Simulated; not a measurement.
Valence configurations of neutral francium (all share [Rn]). Method: scalar-relativistic Kohn-Sham, LDA (Slater exchange, Perdew-Wang correlation), spin-polarised, spherical densities, point nucleus; open shells are filled with parallel spins first (spin-orbit coupling, left out, can overturn this in heavy ions); computed with a radial shooting solver on a logarithmic mesh with Libxc functionals. Energies are relative to 7s1; eigenvalues in eV for spin up.

\begin{tabular}{lrrrrrr}
valence & E (eV) & moment (Bohr magnetons) & e(5f) & e(6d) & e(7p) & e(7s) \\ \hline
7s1 & 0.000 & 1 & - & - & - & -2.497 \\
5f0.5 7s0.5 & 1.502 & 1 & -0.296 & - & - & -3.750 \\
7p1 & 1.760 & 1 & - & - & -1.402 & - \\
6d1 & 2.032 & 1 & - & -0.724 & - & - \\
5f0.5 7p0.5 & 2.544 & 1 & -0.284 & - & -1.937 & - \\
5f1 & 3.361 & 1 & -0.463 & - & - & - \\
\end{tabular}

NIST lists [Rn] 7s1 as the ground configuration; this level of theory agrees among the configurations tried. The energies are those of spherical high-spin densities, not of single terms.

Run times: 6 timed runs behind this took 0.33 to 0.39 s of wall time each (median 0.34 s), on one thread of Arm Neoverse V2. The hosts were shared with other jobs.
